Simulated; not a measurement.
The multiplicity was assumed; other spin states weren't computed. The geometry has D3h symmetry (within 0.05 Å) and had no frequency check at the DFT level, so a distortion to lower symmetry isn't ruled out.

Z-matrix (Å, degrees):
```
O
Si 1 1.6525
O 2 1.5173 1 127.91
Si 1 1.6525 2 135.83 3 180.00
O 4 1.5173 1 127.91 2 -180.00
O 4 1.6525 5 127.92 1 -180.00
Si 6 1.6525 4 135.83 5 180.00
O 7 1.5173 6 127.91 4 180.00
O 7 1.6525 8 127.91 6 -180.00
```
Charge 0, multiplicity 1.

Method: frozen-core CCSD(T)/def2-TZVPP // B3LYP-D3(BJ)/def2-SVP.

```
Quantity                         Value
----------------------  --------------
HF energy               -1316.52692 Ha
MP2 correlation energy     -1.70834 Ha
```

Task: Estimate the CCSD correlation energy, the (T) correction, the total energy and the T1 diagnostic.

Result: 
The CCSD correlation energy comes out as -1.69094 Ha. The (T) correction is -0.07623 Ha and the CCSD(T) total energy is -1318.29409 Ha. The T1 diagnostic is 0.019.
